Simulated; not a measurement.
A made-up structure of CHClFSi (charge -1), singlet:

```json
{"atom": "F1", "x (Å)": "-0.9167", "y (Å)": "-0.9088", "z (Å)": "1.0367"}
{"atom": "C2", "x (Å)": "-0.4318", "y (Å)": "-0.0545", "z (Å)": "-0.1399"}
{"atom": "Si3", "x (Å)": "1.3494", "y (Å)": "0.7295", "z (Å)": "-0.5033"}
{"atom": "Cl4", "x (Å)": "-2.0022", "y (Å)": "0.1641", "z (Å)": "-1.3493"}
{"atom": "H5", "x (Å)": "2.0013", "y (Å)": "0.0696", "z (Å)": "0.9557"}
```

It is relaxed with PBE-D4/def2-SVPD and then PBE0-D4/def2-TZVPD. Atoms count as bonded within 1.22 times the sum of their covalent radii (H–H: 0.88 Å). The end point is not checked to be a true minimum.

Task: Does its bonding change? (Judge from chemistry; the calculation decides.)

Result: By the calculation: No: no bond forms or breaks.

Where it ends: The first stage lowers the energy by 0.89 eV in 6 steps. It ends as CHClFSi ([F][C]([SiH])[Cl]), total charge -1:
```
5
angstrom
F -0.8183 -0.8113 0.9255
C -0.3855 -0.0485 -0.1251
Si 1.2052 0.6512 -0.4492
Cl -1.7878 0.1468 -1.2052
H 1.7864 0.0617 0.8539
```

Labels in which every atom is bracketed show which atoms are joined, not bond orders.

For scale, one of the runs: PBE0-D4/def2-TZVPD relaxation, 175 basis functions, launched by `dft run in.yaml --threads 2 --pin off --events-out ev --progress --plain --max-ram 4352MiB`. The run took about 40 s on 2 CPU threads of an Arm Neoverse V2 (shared host).
